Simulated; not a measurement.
Th, configuration [Rn] 6d1 7s2 5f1 (not the ground configuration). Method: Dirac Kohn-Sham, LDA (Slater exchange, Perdew-Wang correlation), spin-unpolarised, spherical densities, point nucleus; open shells are shared between the two j in proportion to 2j + 1; computed with a radial shooting solver on a logarithmic mesh with Libxc functionals.

X-ray form factor f0, the Fourier transform of the density (f0(0) = 90):

sin(theta)/lambda (1/angstrom),f0 (electrons)
0.05,88.167
0.1,84.073
0.15,79.558
0.2,75.178
0.25,70.998
0.3,67.076
0.4,60.136
0.5,54.249
0.6,49.142
0.8,40.782
1,34.419
1.25,28.277
1.5,23.459
2,17.171

Timing: the run behind this took 0.3 s (wall time) on one thread (processor not recorded).
